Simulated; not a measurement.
A set of 12 reactions (isomerisation), with CCSD(T)/CBS values in kJ/mol:

```tsv
reaction	ΔE
`CC1CCCCC1` → `C[C@@H]1CCC[C@H]1C`	19.4
`CC(N)CO` → `CCC(N)O`	-17.3
`C/N=C/OC` → `CC1(N)CO1`	16.1
`C=C1CN=CO1` → `N#CCC1CO1`	50.3
`CCOC[SiH3]` → `COC[SiH2]C`	-28.0
`CC(N)CO` → `CNC(C)O`	16.2
`Cl[SiH2][CH2][GeH3]` → `C[SiH2][GeH2][Cl]`	5.3
`C1CO[SiH2]C1` → `CC(C)O[SiH]`	126.0
`CC1CCCCC1` → `C[C@@H]1CC[C@@H](C)C1`	22.2
`C=[C]([SiH3])[GaH2]` → `[SiH3][CH]1[CH2][GaH]1`	27.9
`C1CO[SiH2]C1` → `C1C[SiH2]CO1`	146.6
`C/C=C\[SiH2]Cl` → `C[Si@H]1C[C@H]1Cl`	163.9
```

Isolated molecules relaxed with PBE0-D4/def2-TZVP; ΔE leaves out vibrations. CCSD(T)/CBS is the MP2 limit (def2-TZVPP, def2-QZVPP) plus CCSD(T) − MP2 in def2-TZVPP, frozen cores. Double bonds are as drawn, so ΔE can hold a change between cis and trans. DFT in def2-TZVPP. B3LYP here is the variant with VWN-RPA as its local correlation; programs differ in this. For Ga, Ge outer-core shells are correlated without core-valence functions, which leaves a few kJ/mol of doubt a bond. Scalar relativity is left out up to krypton. One conformer a species, not always the lowest.

Question: Give the mean, mean absolute and largest difference (level minus CCSD(T)/CBS, kJ/mol) for: PBE-D4, r2SCAN-D4, B3LYP-D4, ωB97X-V, ωB97M-V, PBE, r2SCAN, PBE0, MP2/def2-TZVPP, SCS-MP2/def2-TZVPP, CCSD(T)/def2-TZVPP, SCS-MP2/def2-QZVPP, HF/CBS(def2), MP2/CBS(def2). (Estimate.)

Answer: the program gave:
```
             level  mean  mean absolute  largest
            PBE-D4  -6.6           10.1    -28.7
         r2SCAN-D4  -1.2            6.2     16.6
          B3LYP-D4  -0.5            6.4     17.6
           ωB97X-V   0.4            5.1     19.6
           ωB97M-V  -1.6            2.5     -7.9
               PBE  -6.9           10.0    -26.6
            r2SCAN  -1.2            6.1     16.0
              PBE0  -3.0            6.8    -17.5
    MP2/def2-TZVPP   0.6            5.8    -17.7
SCS-MP2/def2-TZVPP   1.7            5.7     23.1
CCSD(T)/def2-TZVPP   0.4            2.7     11.7
SCS-MP2/def2-QZVPP   1.8            5.2     19.2
      HF/CBS(def2)  10.4           14.8     62.0
     MP2/CBS(def2)   0.1            5.3     15.0
```

The largest T1 diagnostic in the set is 0.017, for `[SiH3][CH]1[CH2][GaH]1` (customary mark 0.02).

CCSD(T)/CBS is a level of theory with its own doubt, and the functionals carry their triple-zeta basis error, so these figures describe this set and don't rank the functionals.

Wall times of runs on species here (11 to 21 atoms): PBE-D4/def2-TZVPP single point (21 runs), 1.6 to 13 s each on 2 to 4 threads, plus one NVIDIA H100 GPU for 3 of the runs; r2SCAN-D4/def2-TZVPP single point (21 runs), 2.7 to 12 s each on 2 to 4 threads, plus one NVIDIA H100 GPU for 3 of the runs; PBE0-D4/def2-TZVP relaxation (21 runs), 14 to 80 s each on 2 to 4 threads, plus one NVIDIA H100 GPU for 3 of the runs; CCSD(T)/def2-TZVPP single point (21 runs), 23 s to 13 min each on 2 to 4 threads, plus one NVIDIA H100 GPU for 3 of the runs. They ran on various AMD EPYC, Arm Neoverse and Intel Xeon processors (where recorded). Some hosts and some GPUs were shared, and the program was a development build.
